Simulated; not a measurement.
`[CH3][SnH]([AlH2])[SiH3]` + `CF` → `FC[SiH3]` + `[CH3][SnH2][AlH2]`  (formal exchange of groups at the Si–Sn bond)

Gas-phase electronic energies from the program, PBE0-D4/def2-TZVP geometries. CBS: MP2 limit from def2 TZ/QZ plus the TZ coupled-cluster correction, frozen cores. This one scheme is used for every species. DFT in def2-TZVPP. B3LYP here is the variant with VWN-RPA as its local correlation; programs differ in this. HSE06 is defined as in plane-wave codes. def2 core potentials past Kr. For Sn outer-core shells are correlated without core-valence functions, which leaves a few kJ/mol of doubt a bond.

`[CH3][SnH]([AlH2])[SiH3]`:

Cartesian coordinates in Å:
```
C -0.960 -1.644 0.929
Sn 0.411 -0.033 0.510
Al 2.235 -0.629 -1.326
Si -0.986 2.004 -0.211
H -1.697 -1.318 1.664
H -1.474 -1.941 0.015
H -0.417 -2.502 1.326
H 1.151 0.402 2.000
H 3.560 0.238 -1.466
H 2.002 -1.835 -2.337
H -0.122 3.199 -0.417
H -2.017 2.340 0.809
H -1.686 1.719 -1.495
```

`CF`:

Cartesian coordinates in Å:
```
C -0.027 -0.034 -0.043
F 0.584 0.738 0.919
H 0.577 -0.016 -0.952
H -1.020 0.372 -0.249
H -0.114 -1.059 0.324
```

`FC[SiH3]`:

```xyz
8

F    -1.659   -0.364   -0.928
C    -0.848   -0.432    0.200
Si    0.822    0.398   -0.136
H    -0.719   -1.487    0.464
H    -1.373    0.056    1.028
H     1.640    0.292    1.102
H     0.619    1.828   -0.478
H     1.517   -0.291   -1.252
```

`[CH3][SnH2][AlH2]`:

Z-matrix (Å, degrees):
```
C
Sn 1 2.152
H 1 1.090 2 110.0
H 1 1.090 2 109.7 3 -120.0
H 1 1.090 2 110.0 3 120.0
Al 2 2.662 1 114.5 3 -59.2
H 2 1.718 1 107.4 3 176.9
H 2 1.719 1 107.3 3 64.0
H 6 1.590 2 120.7 1 -175.7
H 6 1.591 2 120.9 1 4.4
```

| level | ΔE (kJ/mol) | difference from CCSD(T)/CBS |
| --- | --- | --- |
| LDA (SPW92) | 53.0 | -5.9 |
| PBE-D4 | 60.2 | 1.3 |
| BLYP-D4 | 54.1 | -4.8 |
| r2SCAN-D4 | 56.1 | -2.8 |
| B97M-V | 47.6 | -11.3 |
| PBE0-D4 | 61.1 | 2.2 |
| B3LYP-D4 | 55.3 | -3.6 |
| r2SCANh-D4 | 57.0 | -1.9 |
| r2SCAN0-D4 | 58.0 | -0.9 |
| HSE06-D4 | 61.5 | 2.6 |
| BHLYP-D4 | 56.4 | -2.5 |
| ωB97X-V | 50.3 | -8.6 |
| ωB97M-V | 49.6 | -9.3 |
| B2PLYP | 53.1 | -5.8 |
| PBE-QIDH | 59.1 | 0.2 |
| PBE | 57.3 | -1.6 |
| revPBE | 57.9 | -1.0 |
| BLYP | 49.8 | -9.1 |
| PBE0 | 58.1 | -0.8 |
| r2SCANh | 55.7 | -3.2 |
| HSE06 | 58.4 | -0.5 |
| BHLYP | 49.6 | -9.3 |
| CAM-B3LYP | 45.1 | -13.8 |
| LC-ωPBE | 50.0 | -8.9 |
| RPA@PBE/def2-TZVPP | 51.9 | -7.0 |
| HF/def2-SVP | 51.4 | -7.5 |
| MP2/def2-SVP | 58.1 | -0.8 |
| CCSD/def2-SVP | 56.3 | -2.6 |
| CCSD(T)/def2-SVP | 57.0 | -1.9 |
| HF/def2-TZVPP | 47.0 | -11.9 |
| MP2/def2-TZVPP | 59.8 | 0.9 |
| SCS-MP2/def2-TZVPP | 54.8 | -4.1 |
| CCSD/def2-TZVPP | 53.7 | -5.2 |
| CCSD(T)/def2-TZVPP | 55.3 | -3.6 |
| HF/def2-QZVPP | 46.6 | -12.3 |
| MP2/def2-QZVPP | 61.8 | 2.9 |
| SCS-MP2/def2-QZVPP | 56.5 | -2.4 |
| HF/CBS(def2) | 46.5 | -12.4 |
| MP2/CBS(def2) | 63.4 | 4.5 |
| CCSD/CBS(def2) | 57.3 | -1.6 |
| CCSD(T)/CBS | 58.9 | 0 |

Largest T1 diagnostic among the species: 0.012.

The D4 term adds +4.6 kJ/mol with B3LYP and +3.0 kJ/mol with PBE0; it sums over pairs of atoms, weighted by their polarisabilities, and B3LYP, whose exchange is more repulsive, gets the larger term. In def2-TZVPP, CCSD(T) changes the Hartree–Fock value by +8.3 kJ/mol (the triples alone add +1.6 kJ/mol) and MP2 changes it by +12.8 kJ/mol. Leaving LDA and LC-ωPBE aside and taking each functional with its dispersion term where it has one, the values spread over 14.0 kJ/mol, from B97M-V to HSE06-D4. LDA lies −4.2 kJ/mol from PBE without D4.

CCSD(T)/CBS has its own doubt, a few kJ/mol and more with outer-core shells, so smaller differences from it don't rank the levels.

Wall-clock times of runs on species here (5 to 13 atoms): HSE06-D4/def2-TZVPP single point, 0.65 s on 2 threads; CCSD(T)/def2-SVP single point (4 runs), 0.25 to 9 s each on 2 to 4 threads; B3LYP-D4/def2-TZVPP single point (4 runs), 0.8 to 7.5 s each on 2 to 4 threads; wB97X-V/def2-TZVPP single point (4 runs), 1.8 to 13 s each on 2 to 4 threads; CCSD(T)/def2-QZVPP single point, 16 s on 2 threads; PBE0-D4/def2-TZVP vibrational analysis (4 runs), 7.5 s to 3.9 min each on 2 to 4 threads. They ran on various Arm Neoverse and Intel Xeon processors (where recorded). Some hosts were shared, so the times are rough. The program was a development build.
